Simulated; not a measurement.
Starting geometry of a relaxation: GeH5, start shape: trigonal bipyramidal.

```xyz
6

Ge     0.0000     0.0000     0.0000
H      0.0000     0.0000     1.5316
H      0.0000     0.0000    -1.5316
H      1.5316     0.0000     0.0000
H     -0.7658     1.3264     0.0000
H     -0.7658    -1.3264     0.0000
```
Charge 0, spin multiplicity 2.

Method: frozen-core CCSD(T)/def2-TZVP, unrestricted.

After 4 energy evaluations the energy has fallen by 4.78 kcal/mol and the intended bonds are there, in a shape that is trigonal bipyramidal. The end point (D3h): first-order saddle, 606i cm⁻¹. The lowest imaginary mode moves mainly H4, H5, H6, H2, H3. The symmetry of the start probably held the run here.
Followed downhill from there, the structure relaxes by a further 14.5 kcal/mol and now it ends as separated GeH4 + H (closest contact H2···H4 3.8 Å), SMILES [GeH4].[H]. No longer counted as bonds: Ge1–H2 (1.67 → 4.04 Å). The end point (C3v): shallow minimum of a very loose contact (lowest mode 36 cm⁻¹).

Final geometry:
```xyz
6

Ge     0.0000     0.0000    -0.5395
H      0.0000     0.0000     3.5052
H      0.0000     0.0000    -2.0722
H      1.4450     0.0000    -0.0286
H     -0.7225     1.2514    -0.0286
H     -0.7225    -1.2514    -0.0286
```

At the end point <S²> of the reference = 0.75. At the end point: Which piece holds the spin is not read from the run. At the end point: Distances between the pieces and their soft modes are only loosely converged. Bonds are judged by distance (1.2 times the sum of covalent radii, 1.32 for bridging hydrogen, 1.5 where pieces are held stiffly; atoms across a flat four-ring of two O, N, S or halogen bridges, and doubly bridged s-block atoms, are not joined).
